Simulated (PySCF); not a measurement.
Assignment exercise: C5H4F4O

Atoms are numbered as in `[F:1][C:2]1=[CH:3][O:4][CH2:5][C@@H:6]1[C:7]([F:8])([F:9])[F:10]` (H(Xn): hydrogen on atom n). Ha(C5) is cis to C7 on the ring; Hb(C5) is trans to C7 on the ring.

Computed data (PySCF 2.14): geometry: GFN2-xTB, PBE0/pcSseg-1 with gauge-including orbitals. Gas phase, non-relativistic Hamiltonian, one averaged value for each set of equivalent atoms, one conformer.

Referencing at the same level of theory: 13C and 1H against TMS.

Q: Assign these signals to the numbered atoms. 13C{1H} NMR (computed): δ 152.1 (C), 140.1 (CH), 134.6 (C), 71.2 (CH2), 51.8 (CH).

A: 
152.1 → C2, β carbon of an enol-ether or enamine type C=C
140.1 → C3, alkene carbon bearing oxygen: an sp2 carbon further deshielded by the attached heteroatom
134.6 → C7, CF3 carbon: 3 electronegative neighbours deshield it
71.2 → C5, sp3 CH2 bonded to O: pulled downfield by the heteroatom
51.8 → C6, allylic sp3 CH: saturated and bonded to C and H only

Q: Assign these signals to the numbered atoms. 1H NMR (300 MHz, computed): δ 6.66 (m, 1H), 4.76 (m, 1H), 4.71 (m, 1H), 3.86 (m, 1H).

A: 
| δ (ppm) | atoms | environment | reason |
| --- | --- | --- | --- |
| 6.66 | H(C3) | hydrogen on an alkene carbon bearing oxygen | attached to an sp2 carbon and in the plane of the double bond |
| 4.76 | Ha(C5) | hydrogen on an sp3 CH2 bonded to O | its carbon carries O, an electronegative neighbour |
| 4.71 | Hb(C5) | hydrogen on an sp3 CH2 bonded to O | – |
| 3.86 | H(C6) | hydrogen on an allylic sp3 CH | – |

Ha(C5) and Hb(C5) lie closer than the usual error of such a calculation, so a measured spectrum could show them in the other order.

Splittings by 19F in the carbon and heteronuclear signals aren't shown, as no couplings were computed. Shifts are as computed. Against solution values, carbons near 30 ppm lie about +3 ppm off and those near 130 ppm about +5 ppm. Of 1211 compounds with measured shifts, 218 miss one by over three times the rms of a fit or turn the order of signals round; such compounds aren't used in these exercises. No couplings were computed; multiplicities are counted from neighbouring protons, with m where these are inequivalent, close in shift, in a saturated or five-membered ring or joined by F or P, and br s for small geminal =CH2 splittings.

The PBE0/pcSseg-1 NMR shielding run behind this (14 atoms in its input) needed 36 s on one thread of Arm Neoverse V2, with a peak memory of 0.84 GiB. The host was shared with other jobs, which can slow a run.
